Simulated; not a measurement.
Isolated molecules relaxed with PBE0-D4/def2-TZVP; ΔE leaves out vibrations. CBS: MP2 limit from def2 TZ/QZ plus the TZ coupled-cluster correction, frozen cores. This one scheme is used for every species. Functionals use def2-TZVPP. B3LYP here is the variant with VWN-RPA as its local correlation; programs differ in this. Scalar relativity is left out up to krypton. Each species was taken in one conformer, which may not be the lowest.

Reaction (formal exchange of groups at a Zn–C bond): `O[SiH2][CH2][ZnH]` + `CC1CO1` → `[ZnH][CH2]C1CO1` + `C[SiH2]O`

```
             level  ΔE (kcal/mol)  difference from CCSD(T)/CBS
            PBE-D4            4.5                         -0.1
         r2SCAN-D4            4.7                          0.1
           PBE0-D4            5.1                          0.5
          B3LYP-D4            4.5                         -0.1
           ωB97X-V            4.7                          0.1
           ωB97M-V            4.6                          0.0
            B2PLYP            4.4                         -0.2
               PBE            4.5                         -0.1
            r2SCAN            4.8                          0.2
              PBE0            5.1                          0.5
             B3LYP            4.5                         -0.1
     HF/def2-TZVPP            5.6                          1.0
    MP2/def2-TZVPP            4.3                         -0.3
SCS-MP2/def2-TZVPP            4.4                         -0.2
   CCSD/def2-TZVPP            4.6                          0.0
CCSD(T)/def2-TZVPP            4.3                         -0.3
     HF/def2-QZVPP            5.6                          1.0
    MP2/def2-QZVPP            4.5                         -0.1
SCS-MP2/def2-QZVPP            4.5                         -0.1
      HF/CBS(def2)            5.6                          1.0
     MP2/CBS(def2)            4.6                          0.0
    CCSD/CBS(def2)            4.8                          0.2
       CCSD(T)/CBS            4.6                            0
```

Largest T1 diagnostic among the species: 0.014.

In def2-TZVPP, CCSD(T) changes the Hartree–Fock value by −1.2 kcal/mol (the triples alone add −0.2 kcal/mol) and MP2 by −1.3 kcal/mol.

Wall-clock times of runs on species here (9 to 11 atoms): PBE0-D4/def2-TZVPP single point (4 runs), 1.9 to 4.4 s each on 2 to 4 threads, plus one NVIDIA H100 GPU for one of the runs; wB97X-V/def2-TZVPP single point (4 runs), 3.4 to 14 s each on 2 to 4 threads, plus one NVIDIA H100 GPU for one of the runs; B97M-V/def2-TZVPP single point (2 runs), 17 to 19 s each on 2 threads; PBE0-D4/def2-TZVP vibrational analysis (2 runs), 2.1 to 3.2 min each on 2 threads. They ran on AMD EPYC 7R13 or Arm Neoverse V1 (where recorded). Some hosts and some GPUs were shared, and the program was a development build.
